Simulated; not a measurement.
C2H6BFSi can be A, `C=C[SiH2]BF`, or B, `B[Si@@H]1C[C@H]1F`.

Calculated with an electronic-structure code (gas phase, PBE0-D4/def2-TZVP geometries, no zero-point term in ΔE). CCSD(T)/CBS is the MP2 limit (def2-TZVPP, def2-QZVPP) plus CCSD(T) − MP2 in def2-TZVPP, frozen cores. DFT in def2-TZVPP. B3LYP here is the variant with VWN-RPA as its local correlation; programs differ in this. One conformer a species, not always the lowest.

(1) Which is lower in electronic energy at CCSD(T)/CBS, and by how much? (An estimate is asked.)

(2) Give E(B) − E(A) in kJ/mol with PBE-D4, B3LYP-D4, PBE0-D4, CCSD(T)/def2-TZVPP, B2PLYP, HF/def2-TZVPP, MP2/def2-TZVPP. (Best estimate.)

Largest T1 diagnostic: 0.017.

Answers

(1) The program gave: A, by 252.3 kJ/mol.

(2) Computed: PBE-D4 211.9, B3LYP-D4 247.4, PBE0-D4 223.1, CCSD(T)/def2-TZVPP 252.8, B2PLYP 251.2, HF/def2-TZVPP 293.3, MP2/def2-TZVPP 250.6. None reverses the order clearly.

In def2-TZVPP, CCSD(T) changes the Hartree–Fock value by −40.6 kJ/mol (the triples alone add −6.1 kJ/mol) and MP2 changes it by −42.7 kJ/mol. From PBE to PBE0 (25 % exact exchange), in def2-TZVPP and without D4, E(B) − E(A) moves by +11.2 kJ/mol.

Wall times of runs on species here (11 atoms): PBE-D4/def2-TZVPP single point (2 runs), 2.4 to 2.6 s each; PBE0-D4/def2-TZVP vibrational analysis, 2.3 min. They ran on 4 threads of Arm Neoverse V1. The hosts were shared, so the times are rough. The program was a development build.
